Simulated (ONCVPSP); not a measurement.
**Scattering properties, ONCV potential for Si (Z = 14)**

Si (Z = 14), optimised norm-conserving Vanderbilt (ONCV), made with ONCVPSP 4.0.1 (PBE, scalar-relativistic). Core [Ne], reference 3s2 3p2. Waves: 3s: rc 1.60 bohr, ncon 4, nbas 9, qcut 3.6 1/bohr, 2 projectors, debl 1.6 Ha; 3p: rc 1.60 bohr, ncon 4, nbas 7, qcut 5.3 1/bohr, local. Local part: the p channel. Core correction: none.

The phase is arctan(r·R′/R) of the radial function R(r), unwrapped; energies in Ha, scanned from -2 to 5 Ha. A pole is an energy at which the radial function vanishes at the test radius. The pseudo phase is shifted by a multiple of π to meet the all-electron one at the reference energy, and phase errors are pseudo minus all-electron; the curves can meet again beyond the range given. Levels narrower than the energy grid can be missing from the lists of poles.

```json
{"channel": "s", "radius (bohr)": "1.63", "reference energy (Ha)": "-0.40", "poles, all-electron": "2.67", "poles, pseudo": "2.64", "unbroken range about the reference energy with phases within 0.05 rad": "below 4.1", "phase error 1 Ha above the reference energy (rad)": "-0.000"}
{"channel": "p", "radius (bohr)": "1.63", "reference energy (Ha)": "-0.15", "poles, all-electron": "3.07", "poles, pseudo": "2.62", "unbroken range about the reference energy with phases within 0.05 rad": "below 2.7", "phase error 1 Ha above the reference energy (rad)": "-0.018"}
```

Phases in the s channel:

| E (Ha) | all-electron | pseudo |
| --- | --- | --- |
| -1.98 | 0.939 | 0.935 |
| -1.80 | 0.869 | 0.865 |
| -1.62 | 0.780 | 0.777 |
| -1.44 | 0.667 | 0.665 |
| -1.26 | 0.522 | 0.520 |
| -1.08 | 0.336 | 0.335 |
| -0.90 | 0.109 | 0.108 |
| -0.72 | -0.146 | -0.146 |
| -0.54 | -0.400 | -0.400 |
| -0.36 | -0.625 | -0.625 |
| -0.18 | -0.808 | -0.808 |
| 0.00 | -0.952 | -0.952 |
| 0.18 | -1.064 | -1.064 |
| 0.36 | -1.151 | -1.152 |
| 0.54 | -1.222 | -1.222 |
| 0.72 | -1.279 | -1.279 |
| 0.90 | -1.326 | -1.326 |
| 1.08 | -1.366 | -1.366 |
| 1.26 | -1.400 | -1.400 |
| 1.44 | -1.430 | -1.430 |
| 1.62 | -1.456 | -1.456 |
| 1.80 | -1.480 | -1.480 |
| 1.98 | -1.501 | -1.502 |
| 2.16 | -1.521 | -1.522 |
| 2.34 | -1.540 | -1.541 |
| 2.52 | -1.557 | -1.559 |
| 2.70 | -1.574 | -1.577 |
| 2.88 | -1.590 | -1.594 |
| 3.06 | -1.605 | -1.612 |
| 3.24 | -1.621 | -1.630 |
| 3.42 | -1.637 | -1.649 |
| 3.60 | -1.653 | -1.670 |
| 3.78 | -1.669 | -1.694 |
| 3.96 | -1.686 | -1.722 |
| 4.14 | -1.705 | -1.758 |
| 4.32 | -1.724 | -1.805 |
| 4.50 | -1.746 | -1.873 |
| 4.68 | -1.770 | -1.987 |
| 4.86 | -1.798 | -2.220 |

The ONCVPSP run behind this took 1.5 s of wall time on one thread (processor not recorded).
